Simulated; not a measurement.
The numbers below are computed, except where a source is named.
Task: All-electron atom: the bohrium ion Bh+ in [Rn] 5f13 6d4 7s2 7p1 (not the ground configuration). Code: a radial shooting solver on a logarithmic mesh with Libxc functionals. Model: Dirac Kohn-Sham, PBEsol, spin-unpolarised, spherical densities, finite nucleus; open shells fill j = l - 1/2 first; Fermi nuclear charge, rms radius 5.97 fm (estimated from 0.836 A^(1/3) + 0.57 fm).

Spin-orbit splittings of the eigenvalues, e(l+1/2) - e(l-1/2), with zeta = 2 splitting/(2l+1) and mean radii in bohr:

| shell | occ. | splitting (eV) | zeta (eV) | <r> j=l-1/2 | <r> j=l+1/2 |
|---|---|---|---|---|---|
| 2p | 6 | 8386 | 5591 | 0.03455 | 0.04706 |
| 3p | 6 | ? | ? | 0.1074 | 0.1297 |
| 3d | 10 | 362.2 | 144.9 | 0.1109 | 0.1171 |
| 4p | 6 | 560.9 | 373.9 | 0.2446 | 0.2860 |
| 4d | 10 | 94.86 | 37.94 | 0.2781 | 0.2894 |
| 4f | 14 | 27.35 | 7.815 | 0.2695 | 0.2749 |
| 5p | 6 | 154.8 | 103.2 | 0.5074 | 0.5911 |
| 5d | 10 | 22.52 | 9.007 | 0.6328 | 0.6592 |
| 5f | 13 | 4.218 | 1.205 | 0.8080 | 0.8283 |
| 6p | 6 | 29.09 | 19.40 | 1.130 | 1.370 |
| 6d | 4 | 2.169 | 0.8676 | 1.864 | 1.990 |
| 7p | 1 | 2.946 | 1.964 | 3.123 | 3.857 |

Estimate the 3p splitting.

Result: 2006 eV (zeta = 1337 eV).

Timing: the run behind this took 0.29 s of wall time on one thread (processor not recorded).
